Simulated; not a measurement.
## Pulling the pair apart

The pair of F⁻ (SMILES [F-], atom 1) and C$_{3}$H$_{3}$N (SMILES C=CC#N, atoms 2–8), both closed shells, in one local arrangement (a lower one may exist), relaxed at PBE0-D4/def2-TZVPD:

```xyz
8
angstrom
F -0.2088 0.2620 -1.9776
C -0.3451 0.6600 -0.5199
C 0.5175 -0.0086 0.4029
C 0.1710 -1.2144 0.9986
N -0.1201 -2.2146 1.5325
H -1.4056 0.4652 -0.3457
H -0.1567 1.7345 -0.5964
H 1.5477 0.3156 0.5057
```

C$_{3}$H$_{3}$N is shifted rigidly along the line between the mean atom positions of the two fragments (negative: closer). Counterpoise interaction energies in kcal/mol. Program: an electronic-structure code. Basis: def2-TZVPPD. Cores are frozen in the correlated methods.

| shift (Å) | wB97M-V | MP2 | HF |
| --- | --- | --- | --- |
| -0.15 | -40.65 | -29.98 | -44.11 |
| -0.08 | -43.94 | -33.69 | -45.82 |
| 0.00 | -44.88 | -35.04 | -45.18 |
| 0.08 | -44.34 | -34.93 | -43.15 |
| 0.18 | -42.16 | -33.40 | -39.18 |
| 0.38 | -36.40 | -28.96 | -31.47 |
| 0.76 | -25.56 | -20.27 | -20.99 |
| 1.52 | -12.36 | -10.02 | -11.28 |

Q: What does CCSD(T) give at these shifts? (To be estimated.)

A: Computed: -30.25, -33.89, -35.19, -35.02, -33.46, -29.07, -20.84, -10.72 kcal/mol. For zero shift, CCSD(T) at an estimated basis limit (MP2 extrapolated from triple and quadruple zeta, plus CCSD(T) − MP2 in triple zeta) gives -38.43 kcal/mol. These are counterpoise interaction energies, counted from the two frozen fragments.

The T1 diagnostic stays at or below 0.022. The restricted Hartree–Fock reference is unstable towards an unrestricted one here.

For scale, one of the runs: CCSD(T)/def2-TZVPPD, 239 basis functions, launched by `dft run in.yaml --threads 4 --pin off --events-out ev --progress --plain --max-ram 9574MiB`. Time: 2.2 min of wall clock on 4 CPU threads of an Arm Neoverse V1; the host was shared. Peak host memory: 4.9 GiB.
